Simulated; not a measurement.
A nudged elastic band was laid between two geometries of AlH4OSe (7 atoms, charge 1, multiplicity 1).

The calculation used an electronic-structure code, RKS B3LYP-D4/def2-SVP.

```json
{
 "movable images": "5",
 "climbing image": "yes",
 "spring": "5.0 eV/Å²",
 "optimiser": "quadratic models (default)",
 "start path": "through a guess of the saddle point",
 "force threshold": "0.05 eV/Å",
 "iteration limit": "60",
 "end points": "relaxed"
}
```

First end point:

```xyz
7
Properties=species:S:1:pos:R:3
O -0.335 -0.184 -1.536
Se -0.656 -1.161 0.195
Al 0.489 0.432 1.607
H -1.163 0.095 -1.977
H 0.202 -0.698 -2.172
H 0.375 -0.128 3.066
H 1.088 1.644 0.818
```

Last end point:

```xyz
7
Properties=species:S:1:pos:R:3
O -0.172 0.012 -1.416
Se -0.789 -1.136 1.712
Al 0.346 0.324 0.395
H -0.811 -0.647 -1.747
H 0.185 0.514 -2.175
H -0.134 -0.555 2.906
H 1.375 1.488 0.325
```

(1) Which bonds break or form, and what moves?

(2) Give the energies along the band, and the barrier.

(3) What is the geometry of the highest image?

(4) What are the harmonic wavenumbers there?

The band took 19 iterations and about 4 core-minutes.

## Answers

(1) Bonds broken: O1–Se2, Al3–H6. Bonds formed: O1–Al3, Se2–H6.

(2) The run converged. The highest image is number 1 of 0 to 6, 1.1 kcal/mol above the first end and 64.2 kcal/mol above the last; the last end lies 63.2 kcal/mol below the first. A vibrational analysis at the climbing image gives one clearly imaginary mode, 204i cm⁻¹: a first-order saddle point. The orbitals stay closed-shell, which can raise the energy where a bond breaks towards radicals; this wasn't checked here.

| image | path coordinate (Å) | energy (kcal/mol) | O1–Se2 (Å) | Al3–H6 (Å) | O1–Al3 (Å) |
| --- | --- | --- | --- | --- | --- |
| 0 | 0.00 | 0.0 | 2.01 | 1.57 | 3.31 |
| 1 | 0.99 | 1.1 | 2.05 | 1.60 | 3.58 |
| 2 | 1.87 | -15.1 | 2.58 | 2.01 | 3.42 |
| 3 | 2.75 | -34.2 | 2.92 | 2.56 | 2.68 |
| 4 | 3.63 | -56.4 | 3.15 | 2.76 | 2.02 |
| 5 | 4.52 | -61.2 | 3.32 | 2.73 | 1.93 |
| 6 | 5.40 | -63.2 | 3.39 | 2.70 | 1.91 |

(3) 
```xyz
7
Properties=species:S:1:pos:R:3
O -0.422 -0.278 -1.680
Se -0.513 -0.905 0.270
Al 0.625 0.624 1.623
H -1.303 -0.093 -2.063
H 0.039 -0.913 -2.264
H 0.180 -0.386 2.774
H 1.393 1.950 1.341
```

(4) 204i, 177, 197, 309, 389, 429, 528, 616, 651, 787, 1584, 1887, 2049, 3662, 3756 cm⁻¹.

Run time: 2.2 min on 2 threads of Intel(R) Xeon(R) Platinum 8375C CPU @ 2.90GHz (Ice Lake), on a shared host, peak memory 0.19 GiB.
